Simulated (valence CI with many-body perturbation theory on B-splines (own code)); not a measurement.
# Lv76+: calculated level list

Level of theory: configuration interaction combined with many-body perturbation theory (CI+MBPT): four valence electrons over a frozen Dirac-Fock core [Kr], radial functions for each j: 9 s, 9 p, 10 d, 8 f, 5 g, 3 h, 1 i, with the one-electron correlation potential Σ1, the two-electron term Σ2, the three-electron term Σ3, Breit, model QED; selected CI, second order for the rest (own B-spline code, finite nucleus).

The last digits are not significant, and no measured levels were compared; by estimate large intervals hold to a few tenths of a per cent, small ones and those within an open d or f shell to about a per cent. The list stops below the first excitations out of the core. Only levels of the ground parity were solved; by the run's estimate the other parity begins above the list, which can be wrong where configurations are misplaced. The start configuration was taken from a lighter ion of the sequence.

Levels 1 to 5 of 5, with energies above the lowest level, (4d3/2^4) J=0. "Leading %" is the weight of the configuration and term that name the level; weights of strongly mixed levels are sums over their largest components and can fall short. In the jj column 3d3/2^4 stands for four electrons in 3d with j = 3/2.

```csv
No.,Configuration,Term,J,E (cm⁻¹),Leading %,g,Second component,Leading jj
1,4d⁴,³P,0,0,62,,21 % 4d⁴ ⁵D,4d3/2^4 (100 %)
2,4d⁴,⁵D,1,1468400,51,1.488,49 % 4d⁴ ³P,4d3/2^3 4d5/2 (100 %)
3,4d⁴,¹G,4,1541100,28,1.040,27 % 4d⁴ ³F,4d3/2^3 4d5/2 (100 %)
4,4d⁴,¹D,2,1567200,23,1.157,21 % 4d⁴ ³D,4d3/2^3 4d5/2 (100 %)
5,4d⁴,³F,3,1583000,33,1.076,20 % 4d⁴ ³G,4d3/2^3 4d5/2 (100 %)
```

The ionisation energy to 4d³ ²D3/2 of the next ion comes out as 6187 eV. All 5 levels together are meant to be complete up to 2157600 cm⁻¹.

The calculation behind this needed 75 s (wall time) on one thread of Arm Neoverse V1. The host was shared with other jobs, which can slow a run.
